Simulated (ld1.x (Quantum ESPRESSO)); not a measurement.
Building the PAW potential for Pd (Z = 46) (PBE, scalar-relativistic).

palladium (Pd), PAW, made with ld1.x (Quantum ESPRESSO) 7.5 (PBE, scalar-relativistic). Core [Kr], reference 4d10 5s0 5p0. Waves: 5s (bound, empty): rc 1.25 bohr; 5s channel at 2 Ry: rc 1.25 bohr; 5p (bound, empty): rcut 3.30, rcutus 3.70 bohr; 5p channel at 0.3 Ry: rcut 3.30, rcutus 3.70 bohr; 4d (bound): rcut 2.05, rcutus 2.45 bohr; 4d channel at 3.75 Ry: rcut 2.05, rcutus 2.45 bohr. Local part: all-electron potential smoothed inside 2.80 bohr (lloc = -2). Core correction: Bessel-smoothed model core, default radius (core density twice the valence density). Augmentation charge: BESSEL, radius 1.40 bohr.

All-electron outer shells of the reference configuration (PBE, scalar-relativistic, ld1.x):

```csv
shell,level (eV),outermost node (bohr),outermost maximum (bohr)
4s,-85.33,0.45,0.85
4p,-51.20,0.46,0.91
4d,-4.05,0.45,1.10
5s,-3.32,1.15,2.67
5p,-0.31,1.32,4.52
```

(1) Does the generator finish with these settings?

Answers

(1) No. ld1.x (Quantum ESPRESSO) 7.5 stopped with "invmat: error in DGETRF": a PAW channel has rcut = rcutus, so it is not pseudised and its block of the matrix B = ⟨φ|χ⟩ is zero.

Timing: the run behind this lasted 0.13 s of wall time on one thread (processor not recorded).
